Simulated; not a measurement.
The mendelevium ion Md+, 100 electrons, occupied as [Rn] 5f13 7s1. Calculated with a radial shooting solver on a logarithmic mesh with Libxc functionals: scalar-relativistic Kohn-Sham, exchange-only LDA, spin-polarised, spherical densities, point nucleus; open shells are filled with parallel spins first (spin-orbit coupling, left out, can overturn this in heavy ions).

Radial electron density D(r) = 4 pi r^2 rho(r):

```
   r/bohr * D(r) (the largest magnitude, 204, reaches the edge; | marks zero)
 0.001509 |               *
 0.001771 |                  *
 0.002078 |                     *
 0.002439 |                        *
 0.002862 |                           *
 0.003358 |                               *
 0.003941 |                                  *
 0.004588 |                                    *
 0.005384 |                                      *
 0.006319 |                                       *
 0.007415 |                                        *
 0.008701 |                                       *
  0.01021 |                                     *
  0.01198 |                                   *
  0.01406 |                                  *
   0.0165 |                                   *
  0.01921 |                                     *
  0.02254 |                                         *
  0.02646 |                                               *
  0.03105 |                                                    *
  0.03643 |                                                      *
  0.04275 |                                                    *
  0.05017 |                                                *
  0.05888 |                                           *
   0.0691 |                                           *
  0.08044 |                                               *
  0.09439 |                                                    *
   0.1108 |                                                    *
     0.13 |                                               *
   0.1525 |                                      *
    0.179 |                                  *
   0.2101 |                                    *
   0.2465 |                                       *
   0.2893 |                                    *
   0.3368 |                            *
   0.3952 |                  *
   0.4638 |              *
   0.5443 |             *
   0.6387 |             *
   0.7496 |           *
   0.8796 |        *
    1.032 |      *
    1.211 |    *
     1.41 |   *
    1.655 | *
    1.942 |*
    2.279 |*
    2.674 *
    3.138 *
    3.683 *
    4.322 *
    5.072 *
    5.905 *
    6.929 *
    8.131 *
    9.542 *
```

D(r) has 5 maxima, at r = 0.00696, 0.0367, 0.105, 0.251, 0.562 bohr, and minima at 0.0148, 0.0648, 0.182, 0.519 bohr, inside which lie 1.81, 10.66, 30.34, 63.83 electrons.

Time and hardware: the run behind this took 0.39 s of wall time on one thread (processor not recorded).
